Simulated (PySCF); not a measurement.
**Rf⁹⁷⁺: ionisation energy**

Rf⁹⁷⁺ [He] 2s2 2p3 (4S) → Rf⁹⁸⁺ [He] 2s2 2p2 (3P), as a difference of total energies. All numbers are calculated (PySCF 2.14, scalar relativity by spin-free X2C-1e, in an even-tempered Gaussian basis (17 s from 97 bohr⁻², ratio 2.2; 13 p from 130 bohr⁻², ratio 2.2; 5 d from 460 bohr⁻², ratio 2.4; 5 f from 690 bohr⁻², ratio 2.4; 4 g from 1000 bohr⁻², ratio 2.4)). Correlated levels: nothing frozen; virtual orbitals above 40 to 60 times the deepest correlated orbital energy dropped. The calculations carry no spin-orbit coupling.

| method | ionisation energy (eV) |
| --- | --- |
| UHF | 36778.3 |
| LDA | 36764.4 |
| PBE | 36769.6 |
| PBE0 | 36772.1 |
| r2SCAN | 36780.0 |
| revPBE | 36768.7 |
| M06-L | 36778.5 |
| MP2 (all electrons) | 36779.2 |
| SCS-MP2 (all electrons) | 36778.7 |

Spin-orbit coupling is strong in these open shells (close to jj coupling). The scalar numbers leave it out and a first-order estimate fails, so it can dominate the gap to the real levels.

For this ion Breit and QED terms and the two-electron picture change, all absent here, outweigh the differences among the correlated methods.

For comparison: 34600 ± 400 eV (theoretical estimate listed by NIST; NIST Atomic Spectra Database, ionization energies).
